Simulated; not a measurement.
The copernicium ion Cn11+, configuration [Rn] 5f13 6d2 (not the ground configuration).

Method: scalar-relativistic Kohn-Sham, PBEsol, spin-polarised, spherical densities, finite nucleus; open shells are filled with parallel spins first (spin-orbit coupling, left out, can overturn this in heavy ions); Fermi nuclear charge, rms radius 6.07 fm (estimated from 0.836 A^(1/3) + 0.57 fm); computed with a radial shooting solver on a logarithmic mesh with Libxc functionals.

Energy parts (hartree):
total: -46864.7347
kinetic: 62013.4069
electron-nucleus: -124225.9622
Hartree: 16013.0787
exchange-correlation: -665.2580

Orbitals (lengths in bohr, moments of r in powers of bohr):
orbital  occ.  eigenvalue (hartree)       <r>   <1/r>
1s down     1             -7065.910  0.009812   187.0
1s up       1             -7065.910  0.009812   187.0
2s up       1             -1443.655   0.04120   44.16
2s down     1             -1443.650   0.04120   44.16
2p up       3             -1086.717   0.04156   31.37
2p down     3             -1086.712   0.04156   31.37
3s up       1             -391.6580    0.1076   15.73
3s down     1             -391.6456    0.1076   15.73
3p up       3             -296.4352    0.1173   12.28
3p down     3             -296.4216    0.1173   12.28
3d up       5             -238.5367    0.1083   11.04
3d down     5             -238.5236    0.1083   11.04
4s up       1             -116.4546    0.2295   6.876
4s down     1             -116.4433    0.2295   6.876
4p up       3             -85.63468    0.2577   5.582
4p down     3             -85.62482    0.2577   5.582
4d up       5             -63.60983    0.2662   4.991
4d down     5             -63.59848    0.2662   4.991
4f up       7             -43.16166    0.2526   4.631
4f down     7             -43.14715    0.2526   4.631
5s up       1             -34.99121    0.4524   3.262
5s down     1             -34.95537    0.4523   3.263
5p up       3             -24.69888    0.5231   2.667
5p down     3             -24.65857    0.5231   2.668
5d up       5             -16.64875    0.5884   2.284
5d down     5             -16.60652    0.5882   2.284
6s up       1             -11.39856    0.9029   1.521
6s down     1             -11.33840    0.9009   1.526
5f up       7              -9.24835    0.6900   1.871
5f down     6              -9.20065    0.6887   1.874
6p up       3              -8.41805     1.085   1.219
6p down     3              -8.33780     1.082   1.224
6d up       2              -5.98555     1.314  0.9855
6d down     0              -5.89363     1.314  0.9865

The highest occupied level is 6d up at -162.87 eV. The density falls to 0.001 e/bohr^3 at r = 2.51 bohr. Summed over all electrons, <r^2> = 29.48 bohr^2, which gives a Langevin (diamagnetic) susceptibility term of -23.4 x 10^-6 cm^3/mol. The spin density at the nucleus is -165.6 e/bohr^3 (1s -1.5, 2s -16.2, 3s -17.7, 4s 25.4, 5s -48.0, 6s -107.7). Spin moment in Bohr magnetons: 3. The electron density at the nucleus is 4.048e+07 e/bohr^3 (large components only).

The run behind this took 0.5 s on one thread (processor not recorded).
